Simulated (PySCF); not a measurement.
Molecule: `InChI=1S/C3H11GeNSi/c4-5(6)3-1-2-3/h3H,1-2H2,4,6H3`.

Atoms are numbered as in `[SiH3:1][N:2]([GeH3:3])[CH:4]1[CH2:5][CH2:6]1` (H(Xn): hydrogen on atom n). Ha(C5), Ha(C6) are cis to N2 on the ring; Hb(C5), Hb(C6) are trans to N2 on the ring.

Geometry PBE0-D3(BJ)/def2-SVP throughout; GIAO in PySCF 2.14.0 with density-fitted response routines, gas phase, one conformer, non-relativistic; equivalent atoms averaged; functional PBE0.

(1) How do the absolute shieldings σ depend on the basis set? (a selection of nuclei; ppm; last column core-seconds on shared hosts with different chips, so compare them loosely)

(2) Which nucleus among those listed moves most, in ppm?

(3) Taking the largest basis, def2-TZVP (275 functions), as the yardstick, rank the others by their worst heavy-atom deviation.

## Answers

(1) 
```tsv
basis set	functions	Si1	N2	Ge3	C4	C5/C6	H(Ge3)	H(C4)	Ha(C5)/Ha(C6)	Hb(C5)/Hb(C6)	core-s
STO-3G	58	566.1	379.4	2090.8	198.8	216.6	30.63	31.80	31.90	32.08	6.2
pcSseg-0	96	428.8	282.0	1650.7	160.7	179.2	27.75	31.28	31.88	32.12	11
6-31G	98	468.1	266.9	1755.8	168.4	186.4	27.61	30.52	31.67	31.87	13
6-31G*	128	440.9	255.0	1623.7	164.0	182.8	27.03	29.66	31.27	31.42	18
cc-pVDZ	156	464.3	253.8	1659.0	164.8	185.0	26.57	29.11	30.75	30.90	25
def2-SVP	161	464.9	255.7	1597.0	164.2	183.3	26.61	29.35	30.85	31.00	22
pcSseg-1	188	401.9	250.1	1463.9	153.4	173.4	26.60	29.06	30.65	30.76	41
aug-cc-pVDZ	254	459.3	251.8	1641.3	164.3	184.8	26.49	29.06	30.83	30.91	48
def2-TZVP	275	383.5	244.3	1497.9	155.7	176.6	26.62	29.19	30.94	31.01	55
```

(2) Ge3 (germanium bonded to N, 3 H): from 1463.9 ppm with pcSseg-1 to 2090.8 ppm with STO-3G. The smallest spread is 1.24 ppm, at Ha(C5)/Ha(C6). Proton shifts span only some 12 ppm, so a few tenths of a ppm matter as much there as several ppm in carbon.

(3) pcSseg-1 34.0 ppm (188 functions), def2-SVP 99.1 ppm (161 functions), 6-31G* 125.7 ppm (128 functions), aug-cc-pVDZ 143.4 ppm (254 functions), pcSseg-0 152.7 ppm (96 functions), cc-pVDZ 161.1 ppm (156 functions), 6-31G 257.9 ppm (98 functions), STO-3G 592.9 ppm (58 functions).

Relativistic effects, spin–orbit coupling among them, are left out; they matter for Ge and for the light atoms bonded to it.

A small basis that lands close on one nucleus may do so by chance; judge by the trend and by all nuclei.
